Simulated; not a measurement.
PBE against CCSD(T) for WH. Each level is taken at its own relaxed geometries (where no basis is named, def2-TZVP with def2 ECPs; no orbitals frozen; DFT functionals carry a dispersion term only where D3 is named).

The structure compared is the lowest at CCSD(T) among those that both levels reach and that pass the checks made (modes over 15 cm⁻¹, clear bonding, no singlet with degenerate open orbitals and, where defined, T1 under 0.022 for singlets or 0.03 for open shells and <S²> within 0.1 of the pure value). Its geometry at CCSD(T):

```xyz
2

W      0.0006     0.0004    -0.8613
H     -0.0006    -0.0004     0.8613
```
Charge 0, spin multiplicity 6.

```tsv
quantity	PBE	r2SCAN	B3LYP (VWN5)	PBE0	CCSD(T)
mean W–H bond of the sextet (Å)	…	1.715	1.721	1.713	1.723
highest mode of the sextet (cm⁻¹)	…	1914	1903	1931	1928
```

Task: Estimate the withheld PBE values from the levels shown.

Result: 
- mean W–H bond of the sextet (Å), PBE: 1.716
- highest mode of the sextet (cm⁻¹), PBE: 1900

PBE − CCSD(T): mean W–H bond of the sextet (Å) -0.006; highest mode of the sextet (cm⁻¹) -28.

Open shells are unrestricted. CCSD(T) started from a stationary point reached with PBE0/def2-TZVP with def2 ECPs. Multiplicity 2 is left out (<S²> = 2.597 for the reference determinant at CCSD(T)). Multiplicity 4 is left out (<S²> = 4.556 for the reference determinant at CCSD(T)). Multiplicity 8 is left out (a loose contact at CCSD(T)). The multiplicity alone is fixed; the levels may sit in different spatial states. 

CCSD(T) is a level with limits of its own, so these are differences from it and not errors. Differences are taken before rounding.
Like structures have the same bonds, angles within 12° and torsions within 30°; open shells and d-metal species must also agree within 0.045 Å and 12 % in the top mode, and such a diatomic may not be both longer by over 0.015 Å and stiffer by over 3 % at one level, to screen out the grossest mismatches of electronic state.
Spin–orbit coupling is left out, which matters for heavy atoms.
CCSD(T): Frozen orbitals beyond the core potentials: 0.
Bonds are judged by distance (1.2 times the sum of covalent radii, 1.32 for bridging hydrogen, 1.5 where pieces are held stiffly; atoms across a flat four-ring of two O, N, S or halogen bridges, and doubly bridged s-block atoms, are not joined).
